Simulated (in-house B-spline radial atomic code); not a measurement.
# RPA and G0W0 on wB97X: Fr+

Configuration [Xe] 4f14 5d10 6s2 6p6, mean-field start wB97X. Computed with an all-electron radial atomic-structure program (B-spline basis): all electrons, scalar-relativistic (spin-free one-electron X2C), finite nucleus, each spin shell either full or empty, empty states to l = 9 with an (l + 1/2)⁻⁴ tail; G0W0 by contour deformation at full frequency.

Without the two-electron picture change, the correlation of inner shells comes somewhat too large for so heavy an element.

Spin-orbit coupling, left out, splits p levels strongly here.

Command:
```bash
python run_gw.py task.json out
```
Settings (radii: box in bohr, nucleus in fm):
```
Z                        87
electrons                86
configuration            [Xe] 4f14 5d10 6s2 6p6
hamiltonian              x2c
method                   wb97x
lmax                     9
rms_radius               5.6951
spin_polarised           False
box_radius               23.78
intervals                69
```

Cost of the run: 11 s on 1 thread of Arm Neoverse N1, on a shared host.

Energies (hartree):

| term | value |
| --- | --- |
| mean-field total | -24266.52078 |
| Hartree-Fock functional on these orbitals | -24258.42314 |
| direct second order | -8.494 |
| second-order exchange | 2.092 |
| SOSEX correction | 1.9861 |

Task: What is the RPA correlation energy, and what remains with SOSEX?

Result: RPA gives -7.5534 hartree (-2.39 eV per electron); RPA + SOSEX gives -5.5673, and the second-order doubles -6.4019 hartree (no singles). RPA lacks exchange-type terms and so overcorrelates at short range.

Quasi-particle levels (eV):

```tsv
level	occupied	mean field	Σx - vxc	Σc	QP weight	G0W0
6p	yes	-21.095	-0.66	?	?	?
7s	no	-3.586	0.14	-0.59	0.986	-4.033
```

G0W0 = mean field + (Σx - vxc) + Σc, with Σc (partial-wave tail included) taken at the quasi-particle energy. Only the outer levels were computed. Levels of low weight are left out.

Task: Where does G0W0 put 6p?

Result: At -22.547 eV, with Σc = -0.79 eV and a quasi-particle weight of 0.947. The tabulated removal energy is 22.4 ± 1.9 eV (NIST, semi-empirical); the calculation leaves out spin-orbit coupling, Breit and QED terms, and what these don't explain is the method's own error.
